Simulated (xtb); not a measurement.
ammonia (H3N), singlet, at a GFN2-xTB geometry; xtb with GFN2-xTB with ALPB(water).

A correct input:

The xtb input:
```
$ xtb mol.xyz --gfn 2 --chrg 0 --uhf 0 --alpb water --json

# file mol.xyz
4

N     -0.00088861     0.00220129     0.11002386
H      0.01587655     0.93846578    -0.27548989
H      0.81249024    -0.48875726    -0.24050098
H     -0.82214652    -0.46511757    -0.25417613
```

It converges to -4.43261 Eh.

Edit:
```diff
 4
-
```

Predict the outcome of the edited job.

The XYZ file lacks its comment line. The program stops before any SCF cycle: `-1- Error: Atom number missmatch in xyz file`.

Edit:
```diff
-$ xtb mol.xyz --gfn 2 --chrg 0 --uhf 0 --alpb water --json
+$ xtb mol.xyz --gfn 2 --chrg 0 --uhf 1 --alpb water --json
```

Predict the outcome of the edited job.

--uhf was given the multiplicity, not the number of unpaired electrons. The program accepts it and gives the same energy as the correct input, -4.43261 Eh, so here the slip does no harm.

Edit:
```diff
 # file mol.xyz
-4
+5
+N    -0.00088861    0.00220129    0.11002386
```

What happens when this is run?

The line of atom 1 was pasted twice. The program stops before any SCF cycle: `-1- Found *very* short distance of  0.000E+00 for N1-N2`.

Edit:
```diff
-N     -0.00088861     0.00220129     0.11002386
+N    -0,00088861    0.00220129    0.11002386
```

What does the program do after this edit?

A coordinate of atom 1 has a decimal comma. The program accepts it without a warning but drops the digits after the comma, so the atom moves. The energy is -4.4326083 Eh against -4.4326092 Eh for the correct input; the change is this small only because the coordinate, -0.00088861 Å, was almost zero anyway.
